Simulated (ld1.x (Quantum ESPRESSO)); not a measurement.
## Pseudopotential generation for Rh: ultrasoft, LDA (PZ), scalar-relativistic.

```json
{"Element": "rhodium (Rh)", "Generator": "ld1.x (Quantum ESPRESSO) 7.5", "Type": "ultrasoft", "Functional": "LDA (PZ)", "Relativity": "scalar-relativistic", "Frozen core": "[Kr]", "Valence charge": "9", "Reference configuration": "4d7 5s2 5p0", "Partial waves": "5s (bound): rcut 1.25, rcutus 1.30 bohr; 5s channel at 2.25 Ry: rcut 1.25, rcutus 1.30 bohr; 5p (bound, empty): rcut 2.15, rcutus 2.65 bohr; 5p channel at 0.35 Ry: rcut 2.15, rcutus 2.65 bohr; 4d (bound): rcut 1.70, rcutus 2.25 bohr; 4d channel at 4.25 Ry: rcut 1.70, rcutus 2.25 bohr", "Local potential": "all-electron potential smoothed inside 1.20 bohr (lloc = -1)", "Core correction": "Bessel-smoothed model core inside 1.10 bohr", "Augmentation charge": "PSQ, inside the norm-conserving radii"}
```

All-electron outer shells of the reference configuration (LDA (PZ), scalar-relativistic, ld1.x):

| shell | level (eV) | outermost node (bohr) | outermost maximum (bohr) |
| --- | --- | --- | --- |
| 4s | -86.09 | 0.47 | 0.88 |
| 4p | -53.92 | 0.47 | 0.94 |
| 4d | -8.83 | 0.46 | 1.14 |
| 5s | -5.58 | 1.18 | 2.54 |
| 5p | -1.46 | 1.33 | 3.47 |

Does the generator finish with these settings?

No. ld1.x (Quantum ESPRESSO) 7.5 stopped with "chargeps: negative rho": the pseudo-density turned negative during the self-consistent test, most likely because a state had been found with a wrong node count and its wave set to zero before. Before that it printed "Warning: n=1, l=0 expected 0 nodes, found 1".

The calculation behind this lasted 0.59 s of wall time on one thread (processor not recorded).
